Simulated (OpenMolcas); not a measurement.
Mo3+: moving the ligands

Mo3+ with 6 ligands (hydrogen cyanide (N-bound)) in tetragonal octahedral coordination (D4h) at 1.95 Å, the axial distance 2.165 Å. Ligand basis ANO-RCC-VDZP.

- Program: OpenMolcas
- Method: CASSCF
- Basis: ANO-RCC-VDZP [6s5p3d1f]
- Scalar Hamiltonian: DKH2, point nucleus
- Active space: 3 electrons in 5 orbitals (4d)
- State averaging: 2S+1 = 4 even, 10 roots; 2S+1 = 2 even, 40 roots
- Spin-orbit coupling: RASSI with atomic mean-field integrals over the reference wave functions

Runs around this geometry, states (labels of D4, the rotations of D4h). Energies in cm-1 above the lowest state or level, χT in cm3 K/mol.

```
R (Å)  Axial / equatorial distance  Ground state  First state of that spin  First gap with spin-orbit (degeneracies)  χT at 300 K  First state of another spin
 1.95                         1.11      2S+1 = 4                  4E 34634                                1.2 (2, 2)        1.823              2S+1 = 2: 12239
  2.2                         1.11      2S+1 = 4                  4E 17773                                5.4 (2, 2)        1.746              2S+1 = 2: 13933
 2.07                        1.221      2S+1 = 4                  4E 17040                                7.6 (2, 2)        1.764              2S+1 = 2: 13370
```

Taking the first state of the same spin as R^-n, n = -ln(17773 / 34634) / ln(2.2 / 1.95) = 5.5 between the shortest and longest distance.

Without dynamic correlation the repulsion within the d shell is too large (B by tens of per cent), so at a given field states of lower spin stand too high. With metal d orbitals alone the field can be off either way by tens of per cent. Ligand-to-metal charge-transfer states are missing. With no ligand orbital active B as a rule stays too high, so bands that hang on it stand too high and its fall with covalency is understated. No π* orbital is active, which lowers the field, and the bond length is a model value, so 10Dq can be off either way by tens of per cent, and charge-transfer states below the high d-d states are missing. The least metal-like active orbital is 75 % on the metal (Löwdin) and no ligand orbital is active, so the numbers are rough (holds for R = 1.95, ratio = 1.11). The least metal-like active orbital is 82 % on the metal (Löwdin) and no ligand orbital is active, so the numbers are rough (holds for R = 2.2, ratio = 1.11). The least metal-like active orbital is 79 % on the metal (Löwdin) and no ligand orbital is active, so the numbers are rough (holds for R = 2.07, ratio = 1.221). No measured value stands beside these numbers; the geometry was imposed, not optimised, and the real ion may take another.

A state without a sure symmetry label is named by its multiplicity alone.

Time and hardware: 3 timed runs behind this (inputs of 19 atoms) took 66 to 74 s of wall time each, on one thread of Arm Neoverse V2. Launch command: `OMP_NUM_THREADS=1 MOLCAS_MEM=2457 MOLCAS_PROJECT=a pymolcas a.inp > a.log`. The hosts were shared with other jobs, which can slow a run.
